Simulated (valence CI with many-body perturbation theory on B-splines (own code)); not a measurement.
Level structure of Sg66+

Level of theory: relativistic CI+MBPT: four valence electrons over a frozen Dirac-Fock core [Kr], a basis of 9 s, 9 p, 10 d, 8 f, 5 g, 3 h, 1 i functions for each j, with the one-electron correlation potential Σ1 (screened to all orders), the two-electron term Σ2, the three-electron term Σ3, Breit, model QED; selected single and double excitations, second order for the rest (own B-spline code, finite nucleus).

The last digits are not significant, and no measured levels were compared; by estimate large intervals hold to a few tenths of a per cent, small ones and those within an open d or f shell to about a per cent. The list stops below the first excitations out of the core. Only levels of the ground parity were solved; by the run's estimate the other parity begins above the list, which can be wrong where configurations are misplaced.

Levels 1 to 5 of 5, with energies above the lowest level, (4d3/2^4) J=0. "Leading %" is the weight of the configuration and term that name the level; weights of strongly mixed levels are sums over their largest components and can fall short. In the jj column 3d3/2^4 stands for four electrons in 3d with j = 3/2. Lifetimes count E1, E2, E3, M1 and M2 decay at the calculated energies, and are blank where another channel may lead or the interval is too uncertain; long ones can be off by a factor of two.

```json
{"No.": "1", "Configuration": "4d4", "Term": "3P", "J": "0", "E (cm⁻¹)": "0", "Leading %": "62", "Lifetime": "", "Leading jj": "4d3/2^4 (100 %)", "g": ""}
{"No.": "2", "Configuration": "4d4", "Term": "5D", "J": "1", "E (cm⁻¹)": "920860", "Leading %": "52", "Lifetime": "56.9 ns", "Leading jj": "4d3/2^3 4d5/2 (100 %)", "g": "1.491"}
{"No.": "3", "Configuration": "4d4", "Term": "1G", "J": "4", "E (cm⁻¹)": "986330", "Leading %": "27", "Lifetime": "", "Leading jj": "4d3/2^3 4d5/2 (100 %)", "g": "1.045"}
{"No.": "4", "Configuration": "4d4", "Term": "1D", "J": "2", "E (cm⁻¹)": "1007200", "Leading %": "22", "Lifetime": "23.5 μs", "Leading jj": "4d3/2^3 4d5/2 (99 %)", "g": "1.163"}
{"No.": "5", "Configuration": "4d4", "Term": "3F", "J": "3", "E (cm⁻¹)": "1021700", "Leading %": "32", "Lifetime": "", "Leading jj": "4d3/2^3 4d5/2 (99 %)", "g": "1.083"}
```

The ionisation energy to 4d3 2D_3/2 of the next ion comes out as 4753.8 eV (NIST: 4750 ± 40 eV (theoretical)). All 5 levels together are meant to be complete up to 1865900 cm⁻¹.

The calculation behind this needed 2.4 min on one thread of Intel Xeon Platinum 8259CL (Skylake/Cascade Lake). The host was shared with other jobs.
